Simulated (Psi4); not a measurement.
Psi4 was given this input:
```
memory 2 GB

molecule mol {
0 2
  C    -0.016699   -0.144733    2.054516
  C    -0.005726   -0.050217    0.705697
  C     0.004207    0.034133   -0.513104
  C     0.015858    0.137252   -1.950679
  H    -0.945061   -0.199820    2.594000
  H     0.902734   -0.165853    2.611411
  H    -0.000598    1.187288   -2.252760
  H     0.917223   -0.323779   -2.357243
  H    -0.860138   -0.356451   -2.373990
}

set basis def2-sv(p)
set reference uhf

energy('ccsd(t)')
print_variables()
```

Q: Give the coupled-cluster correlation energy (without the perturbative part) at the level Psi4 with CCSD(T)/def2-SV(P).

A: -0.5150 Eh

Q: Predict the total energy from CCSD(T)/def2-SV(P).

A: -154.7006 Eh

These values belong to the state on which the SCF converged, which isn't shown to be the lowest.

Q: Roughly what does it cost on one core?

A: about 2.7 core-minutes (a rough figure).
